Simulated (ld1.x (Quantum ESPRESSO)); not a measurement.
# Pseudopotential generation for Mn: TM, PBE, scalar-relativistic.

```
Element                 : Mn
Generator               : ld1.x (Quantum ESPRESSO) 7.5
Type                    : norm-conserving Troullier–Martins (Kleinman–Bylander form)
Functional              : PBE
Relativity              : scalar-relativistic
Frozen core             : [Ne] 3s2
Valence charge          : 13
Reference configuration : 3p6 3d5 4s0.5 4p0 (charge +1.5)
Partial waves           : 3p (bound): rc 1.05 bohr; 3d (bound): rc 1.75 bohr; 4s (bound): rc 2.05 bohr
Local potential         : the s channel
Core correction         : a·sin(br)/r model core inside 0.80 bohr
```

All-electron outer shells of the reference configuration (PBE, scalar-relativistic, ld1.x):

```json
{"shell": "3s", "level (eV)": "-98.74", "outermost node (bohr)": "0.34", "outermost maximum (bohr)": "0.74"}
{"shell": "3p", "level (eV)": "-67.47", "outermost node (bohr)": "0.31", "outermost maximum (bohr)": "0.75"}
{"shell": "3d", "level (eV)": "-19.47", "outermost node (bohr)": "–", "outermost maximum (bohr)": "0.76"}
{"shell": "4s", "level (eV)": "-15.57", "outermost node (bohr)": "1.05", "outermost maximum (bohr)": "2.32"}
{"shell": "4p", "level (eV)": "-10.47", "outermost node (bohr)": "1.14", "outermost maximum (bohr)": "2.80"}
```

Question: Does the generator finish with these settings?

Answer: Yes, a potential is produced.

Question: Estimate the cutoffs (Ry, on a coarse ladder) from which the occupation-weighted sum of valence levels, in a spherical-Bessel basis at the reference potential, stays within 10 and 1 mRy of its value at 400 Ry.

Answer: 100 Ry and 140 Ry.

Question: Does the potential have ghost states?

Answer: No extra level below or beside the all-electron valence levels (p, d, s, f tested).

Question: Tests: 3p6 3d5 4s2 4p0; 3p6 3d5 4s1 4p0; 3p6 3d5 4s0 4p0; 3p6 3d6 4s0 4p0; 3p5 3d5 4s2 4p0; 3p6 3d5 4s0 4p2; 3p6 3d5 4s1 4p1. Which has the largest error in its energy relative to the reference configuration, and how large is it?

Answer: 3p6 3d5 4s0 4p2, with -1415 meV (all-electron minus pseudo) on -7.34 eV.

Timing: the run behind this needed 1.7 s on one thread (processor not recorded).
